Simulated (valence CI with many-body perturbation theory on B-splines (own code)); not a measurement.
**Which ion has this spectrum?**

A relativistic CI+MBPT calculation for an atom or ion with 41 electrons gives these levels (eV):

```
   J  Parity       E     g
 5/2    even    0.00  1.22
 5/2    even  104.51  1.31
 7/2    even  111.59  1.17
 3/2    even  112.84  1.10
11/2    even  112.96  1.09
 9/2    even  116.36  1.12
 5/2    even  118.95  1.12
 7/2    even  121.37  1.05
 1/2    even  122.22  1.68
 3/2    even  133.77  0.81
 5/2    even  215.15  1.35
 7/2    even  221.16  1.21
11/2    even  221.87  1.09
 9/2    even  222.88  1.14
```

The energies are calculated, and their last digits are not significant.

Question: Which is it?
A. Sg65+
B. Rf63+
C. Db64+
D. Lr62+

Answer: C. Db64+, ground level (4d3/2^4 4d5/2) J=5/2.

Cost: the calculation behind this took 3.6 min (wall time) on one thread of Intel Xeon at 2.3 GHz. The host was shared with other jobs, which can slow a run.
